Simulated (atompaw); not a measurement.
Pseudopotential generation for Ra (Z = 88): PAW (atompaw), PBEsol, scalar-relativistic.

atompaw 4.2.0.5 was run on this input:

```
Ra 88
GGA-PBESOL scalarrelativistic loggrid 2001 logderivrange -5 5 251
7 7 6 4 0 0
7 0 1
7 1 0
6 2 0
0 0 0
c
c
c
c
c
v
v
c
c
c
c
v
v
c
c
c
v
c
2
3.00 2.90 2.15 2.75
n
n
y
0.1
n
bloechl sinc
bessel
PWSCFOUT
UPFDX 0.0125d0 UPFXMIN -7.d0 UPFZMESH 88.d0
END
```

Command:

```bash
atompaw < Ra.input > Ra.log
```

Resulting log (summary file):

```
Completed calculations for Ra (AE)

 Exchange-correlation type: GGA, Perdew-Burke-Ernzerhof modified (PBEsol)

 Radial integration grid is logarithmic
 r0 =   7.8597703E-05 h =   6.9165979E-03   n =      2001 rmax =   8.0000000E+01

 Scalar relativistic calculation

 AEatom converged in  31 iterations
   nz     =  88.00
   delta  =       1.917377927312E-15

 All Electron Orbital energies:
  n  l      occupancy      energy
  1  0      2.0000000E+00 -7.6597008E+03
  2  0      2.0000000E+00 -1.4080372E+03
  3  0      2.0000000E+00 -3.4957371E+02
  4  0      2.0000000E+00 -8.6054768E+01
  5  0      2.0000000E+00 -1.8241169E+01
  6  0      2.0000000E+00 -2.9934165E+00
  7  0      1.0000000E+00 -5.6692446E-01
  2  1      6.0000000E+00 -1.1860109E+03
  3  1      6.0000000E+00 -2.8723526E+02
  4  1      6.0000000E+00 -6.5667011E+01
  5  1      6.0000000E+00 -1.2149498E+01
  6  1      6.0000000E+00 -1.6344893E+00
  7  1      0.0000000E+00 -3.3917666E-01
  3  2      1.0000000E+01 -2.2955733E+02
  4  2      1.0000000E+01 -4.3941480E+01
  5  2      1.0000000E+01 -5.5061166E+00
  6  2      0.0000000E+00 -4.5086916E-01
  4  3      1.4000000E+01 -2.0454060E+01

 Total energy
   Total                    :   -49935.61216904095636

 ---
 Completed calculations for Ra (SC)

 Exchange-correlation type: GGA, Perdew-Burke-Ernzerhof modified (PBEsol)

 Radial integration grid is logarithmic
 r0 =   7.8597703E-05 h =   6.9165979E-03   n =      2001 rmax =   8.0000000E+01

 Scalar relativistic calculation

 SCatom converged in   4 iterations
   nz     =  88.00
   delta  =       1.833076681283E-14

 Valence Electron Orbital energies:
  n  l      occupancy      energy
   6  0      2.0000000E+00 -2.9934165E+00
   7  0      1.0000000E+00 -5.6692446E-01
   6  1      6.0000000E+00 -1.6344893E+00
   7  1      0.0000000E+00 -3.3917666E-01
   6  2      0.0000000E+00 -4.5086916E-01

 Total energy
   Total                    :   -49935.61216906698974
   Valence                  :     -897.83379997231850

 PAW parameters:
       lmax =            2
         rc =    3.0148020275862750
        irc =         1527
   rc_shape =    2.9123207120579608
    rc_vloc =    2.1630671760539535
    rc_core =    2.7555469164983912
   Vloc: truncated form - Vps(r)=A.sin(qr)/r for r<rc
   Projector type: Bloechl + Gram-Schmidt ortho.
   Sinc^2 compensation charge shape zeroed at   2.9123E+00

 Number of basis functions     6
 No.   n  nodes  l      Energy         Cp coeff         Occ
  1    6    5    0   -0.2993417E+01 -0.1318808E+01  0.2000000E+01
  2    7    6    0   -0.5669245E+00 -0.3462683E+01  0.1000000E+01
  3    6    4    1   -0.1634489E+01 -0.1328885E+01  0.6000000E+01
  4    7    5    1   -0.3391767E+00 -0.2177235E+01  0.0000000E+00
  5    6    3    2   -0.4508692E+00 -0.2766192E+01  0.0000000E+00
  6  999    4    2    0.1000000E+00  0.1239268E+02  0.0000000E+00

 Eigenvalues of overlap operator (in the basis of projectors):
    1        9.48233133E-03
    2        2.71067349E-01
    3        7.44828233E-01
    4        1.93051432E+00
    5        2.63612576E+00
    6        5.41407499E+00

 Orbital leakage outside PAW augmentation regions
   orb  is_core?  %out_of_sphere
   1 0    T           0.00
   2 0    T           0.00
   3 0    T           0.00
   4 0    T           0.00
   5 0    T           0.00
   6 0    F           1.85
   7 0    F          84.40
   2 1    T           0.00
   3 1    T          -0.00
   4 1    T           0.00
   5 1    T           0.00
   6 1    F          10.03
   7 1    F          94.28
   3 2    T           0.00
   4 2    T           0.00
   5 2    T           0.01
   6 2    F          59.97
   4 3    T           0.00

 Summary of PAW energies
   Total valence energy     :   -897.83380036296603
   Smooth energy            :      9.39857265012339
   One center               :   -907.23237301308939
   Smooth kinetic           :     14.95032143057609
   Vloc energy              :     -0.56960437677927
   Smooth exch-corr         :    -10.19111986928236
   One-center xc            :   -849.51393869621768
```

The run took about 9.4 s on one core of a shared server CPU.
